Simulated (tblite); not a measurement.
C₅H₈F₂O.
SMILES with atom numbers: `[CH3:1][CH2:2][C@@:3]([CH3:4])([F:5])[C:6](=[O:7])[F:8]` (hydrogens: H9, H10, H11 on C1; H12, H13 on C2; H14, H15, H16 on C4)

Cartesian coordinates in Å at the GFN2-xTB level; atoms count from 1:
```xyz
16
C5H8F2O angstrom
C     -1.996    0.030    0.148
C     -0.659   -0.663    0.389
C      0.488    0.011   -0.381
C      1.830   -0.684   -0.152
F      0.199   -0.030   -1.734
C      0.597    1.459    0.055
O      0.923    1.860    1.117
F      0.269    2.326   -0.924
H     -1.983    1.049    0.531
H     -2.218    0.064   -0.916
H     -2.792   -0.514    0.649
H     -0.407   -0.647    1.450
H     -0.717   -1.701    0.057
H      2.593   -0.235   -0.784
H      1.742   -1.737   -0.406
H      2.122   -0.581    0.889
```

Calculated harmonic vibrations of the isolated species, GFN2-xTB (tblite), most abundant isotopes, no scaling. Against measured fundamentals such values can be off by several per cent, at times by over 20. One conformer, not necessarily the lowest.

Harmonic wavenumbers (cm⁻¹): 29.8, 84.6, 162.4, 179.0, 206.8, 216.0, 249.5, 331.4, 345.2, 451.1, 505.6, 560.3, 691.8, 735.8, 810.6, 893.1, 935.3, 1024.0, 1029.2, 1054.3, 1086.7, 1139.7, 1179.3, 1199.1, 1262.0, 1323.0, 1391.1, 1418.4, 1455.9, 1464.2, 1477.8, 1496.1, 1497.5, 1852.8, 2989.3, 3002.0, 3035.1, 3043.5, 3047.6, 3049.5, 3050.7, 3063.3.

A = 2254, B = 1883, C = 1649 MHz; mass 122.054 u (most abundant isotopes); point group C1, symmetry number 1.

Task: What is the zero-point energy?

Result: ½Σν̃ = 27010 cm⁻¹ = 323.11 kJ/mol.

Task: Entropy at 350 K, 1 bar (ideal gas, RRHO, classical rotation)?

Result: Translation 172.11, rotation 120.07, vibration 129.08: S = 421.3 J/(mol K).

Task: And Cp and H(350 K) − H(0)?

Result: Cp = 159.77 J/(mol K), of which vibrations give 126.51 (their classical limit is 42 R = 349.2); H(350 K) − H(0) = 34.79 kJ/mol without the zero-point energy, 23.15 from vibrations.

Task: Blend soft modes into free rotors: weight 1/[1 + (100 cm⁻¹/ν̃)⁴] for the oscillator and the rest for a rotor with moment μB/(μ + B), μ = h/(8π²ν), B = 10⁻⁴⁴ kg m². What vibrational entropy results?

Result: 118.26 J/(mol K) in place of 129.08, which changes −T·S at 350 K by +3.79 kJ/mol.

Task: Which modes carry the vibrational entropy at 350 K?

Result: 29.8 cm⁻¹: 25.78; 84.6 cm⁻¹: 17.14; 162.4 cm⁻¹: 11.83; 179.0 cm⁻¹: 11.05; 206.8 cm⁻¹: 9.91; 216.0 cm⁻¹: 9.57 J/(mol K); the other 36 give 43.81 together.

Task: What must be added to the electronic energy to get the Gibbs energy at 350 K and 1 bar?

Result: ZPE + [H(350 K) − H(0)] − T·S = 323.11 + 34.79 − 147.44 = 210.46 kJ/mol.

Task: How do the functions run with temperature in this model?

Result: 
```csv
T (K),S (J/(mol K)),Cp (J/(mol K)),H − H(0) (kJ/mol),G − H(0) (kJ/mol),ln q(vib)
100,283.8,74.5,5.22,-23.16,1.73
200,347.0,110.3,14.54,-54.86,4.09
300,397.9,143.3,27.21,-92.17,6.43
500,486.0,204.0,62.19,-180.79,10.92
800,596.2,264.3,133.24,-343.68,17.22
1000,658.1,290.5,188.85,-469.24,21.10
```

q(vib) and H(0) count from the zero-point level.

Hindered rotation and anharmonicity are outside this model. Other conformers, if any are populated, would add a mixing term that is left out. The structure is chiral; the term R ln 2 for an equal mix with its mirror image is left out.
